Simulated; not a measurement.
Bk XVI, configuration [Hg] 5f2. All-electron calculation, scalar-relativistic Kohn-Sham, LB94 model potential, spin-polarised, spherical densities, finite nucleus; open shells are filled with parallel spins first (spin-orbit coupling, left out, can overturn this in heavy ions); Fermi nuclear charge, rms radius 5.82 fm (estimated from 0.836 A^(1/3) + 0.57 fm). Program: a radial shooting solver on a logarithmic mesh with Libxc functionals.

Unscreened Slater integrals over Kohn-Sham orbitals (hartree). They are taken over the spin-up orbitals.

F0(5f,5f): 0.99352
F2(5f,5f): 0.51931
F4(5f,5f): 0.35016
F6(5f,5f): 0.26155
F0(5f,6s): 0.86220
G3(5f,6s): 0.23535
F0(5f,5d): 1.0760
F2(5f,5d): 0.55159
F4(5f,5d): 0.36972
G1(5f,5d): 0.68030
G3(5f,5d): 0.42945
G5(5f,5d): 0.31027
F0(5f,5p): 1.1236
F2(5f,5p): 0.54851
G2(5f,5p): 0.48369
G4(5f,5p): 0.33294
F0(6s,6s): 0.78933
F0(6s,5d): 0.90719
G2(6s,5d): 0.16342
F0(6s,5p): 0.93178
G1(6s,5p): 0.097169
F0(5d,5d): 1.1888
F2(5d,5d): 0.63275
F4(5d,5d): 0.43432
F0(5d,5p): 1.2576
F2(5d,5p): 0.66232
G1(5d,5p): 0.83066
G3(5d,5p): 0.52642
F0(5p,5p): 1.3444
F2(5p,5p): 0.72428

Derived for the open shells (J is the average intra-shell exchange parameter used in DFT+U). 5f: F4/F2 = 0.674, F6/F2 = 0.504, J = (286 F2 + 195 F4 + 250 F6)/6435 = 0.04385 hartree.

The run behind this needed 0.37 s on one thread (processor not recorded).
